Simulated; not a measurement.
At, configuration [Hg] 6p5 (the NIST ground configuration). Calculated with a radial shooting solver on a logarithmic mesh with Libxc functionals: scalar-relativistic Kohn-Sham, exchange-only LDA, spin-polarised, spherical densities, finite nucleus; open shells are filled with parallel spins first (spin-orbit coupling, left out, can overturn this in heavy ions); Fermi nuclear charge, rms radius 5.5391 fm.

X-ray form factor f0, the Fourier transform of the density (f0(0) = 85):

| sin(theta)/lambda (1/angstrom) | f0 (electrons) |
|---|---|
| 0.05 | 83.634 |
| 0.1 | 80.180 |
| 0.15 | 75.863 |
| 0.2 | 71.523 |
| 0.25 | 67.461 |
| 0.3 | 63.703 |
| 0.4 | 56.938 |
| 0.5 | 51.032 |
| 0.6 | 45.951 |
| 0.8 | 37.921 |
| 1 | 31.806 |
| 1.25 | 25.765 |
| 1.5 | 21.200 |
| 2 | 15.842 |

Time and hardware: the run behind this took 2.1 s of wall time on one thread (processor not recorded).
